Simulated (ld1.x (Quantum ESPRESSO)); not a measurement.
# Building the PAW potential for cerium (Ce) (LDA (PZ), scalar-relativistic).

```
Element                 : cerium
Generator               : ld1.x (Quantum ESPRESSO) 7.5
Type                    : PAW
Functional              : LDA (PZ)
Relativity              : scalar-relativistic
Frozen core             : [Kr] 4d10
Valence charge          : 12
Reference configuration : 4f1 5s2 5p6 5d1 6s1.75 6p0 (charge +0.25)
Partial waves           : 5s (bound): rcut 1.95, rcutus 2.05 bohr; 6s (bound): rcut 1.95, rcutus 2.05 bohr; 5p (bound): rcut 2.40, rcutus 2.55 bohr; 6p (bound, empty): rcut 2.40, rcutus 2.55 bohr; 5d (bound): rcut 3.70, rcutus 4.05 bohr; 5d channel at 2.75 Ry: rcut 3.70, rcutus 4.05 bohr; 4f (bound): rcut 1.40, rcutus 1.60 bohr; 4f channel at 0.95 Ry: rcut 1.40, rcutus 1.60 bohr
Local potential         : all-electron potential smoothed inside 3.05 bohr (lloc = -1)
Core correction         : Bessel-smoothed model core inside 1.35 bohr
Augmentation charge     : BESSEL, radius 1.05 bohr
```

All-electron outer shells of the reference configuration (LDA (PZ), scalar-relativistic, ld1.x):

```
shell  level (eV)  outermost node (bohr)  outermost maximum (bohr)
   4p     -212.02                   0.33                      0.62
   4d     -111.83                   0.31                      0.66
   5s      -42.12                   0.75                      1.37
   5p      -24.69                   0.81                      1.53
   4f       -7.00                      –                      0.71
   6s       -5.05                   1.81                      3.63
   5d       -4.49                   0.92                      2.18
   6p       -2.40                   2.15                      4.72
```

Problem. Does this generation succeed?

Solution. No. ld1.x (Quantum ESPRESSO) 7.5 stopped with "new_paw_hamiltonian: negative rho": the spherical valence density built from the smooth waves and the augmentation charge turned negative at some radius.

Cost: the run behind this lasted 0.8 s of wall time on one thread (processor not recorded).
